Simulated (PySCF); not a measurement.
Compound: HfCpMe3, C₈H₁₄Hf (singlet state).
Cartesian coordinates in Å at the PBE0-D3(BJ)/def2-SVP level; atoms count from 1:
```
atom  x, y, z in Å
Hf1    0.0017    0.0025   -0.4332
C2     0.6697   -1.0094    1.7932
C3    -0.7460   -0.9925    1.7772
C4    -1.1620    0.3616    1.7899
C5    -0.0060    1.1775    1.8146
C6     1.1291    0.3289    1.8159
H7     1.2983   -1.9000    1.7728
H8    -1.3975   -1.8646    1.7598
H9    -2.1924    0.7163    1.7698
H10    0.0064    2.2669    1.8216
H11    2.1703    0.6480    1.8311
C12    2.0554    0.0209   -1.2927
H13    2.6036    0.9596   -1.0937
H14    1.9510   -0.0622   -2.3934
H15    2.7044   -0.8106   -0.9664
C16   -1.0131    1.7811   -1.3069
H17   -2.0764    1.8771   -1.0244
H18   -0.9780    1.6786   -2.4100
H19   -0.5228    2.7392   -1.0578
C20   -1.0206   -1.7515   -1.3475
H21   -2.0920   -1.8229   -1.0875
H22   -0.5609   -2.7264   -1.1062
H23   -0.9647   -1.6283   -2.4479
```

The closed-shell ground state was solved at several levels (PySCF, density fitting, gas phase). Atoms past krypton carry effective core potentials; spin–orbit coupling is left out.

| level | basis functions | HOMO (eV) | LUMO (eV) | gap (eV) | dipole (D) |
| --- | --- | --- | --- | --- | --- |
| PBE0/pcSseg-1 (def2-TZVP on Hf) | 246 | -7.06 | -0.63 | 6.43 | 1.06 |
| wB97X-D/pcSseg-1 (def2-TZVP on Hf) | 246 | -8.94 | 1.10 | 10.04 | 1.10 |

Task: Estimate the row for PBE0/def2-SVPD, a basis of 307 functions; the other rows only guide the guess.

Result: HOMO -7.05 eV, LUMO -0.66 eV, gap 6.39 eV, dipole 1.15 D.

Task: Over all these levels, which gives the widest orbital gap and which the narrowest?

Result: wB97X-D/pcSseg-1 (def2-TZVP on Hf) (range-separated hybrid) has the widest, 10.04 eV, and PBE0/def2-SVPD (global hybrid, 25 % exact exchange) the narrowest, 6.39 eV. Functional and basis both differ between the two, so the spread mixes both effects.

Task: How far do the dipole and the HOMO energy spread over the levels?

Result: The dipole runs from 1.06 to 1.15 D (mean 1.10 D) and the HOMO from -8.94 to -7.05 eV.

Wall times with 23 atoms in the input: PBE0/pcSseg-1 Hf:def2-TZVP NMR shielding, 75 s; wB97X-D/pcSseg-1 Hf:def2-TZVP NMR shielding, 78 s; TDDFT PBE0/def2-SVPD, 2.1 min. They ran on one thread of Arm Neoverse V1. This isn't a like-for-like benchmark. The hosts were shared with other jobs, which can slow a run.
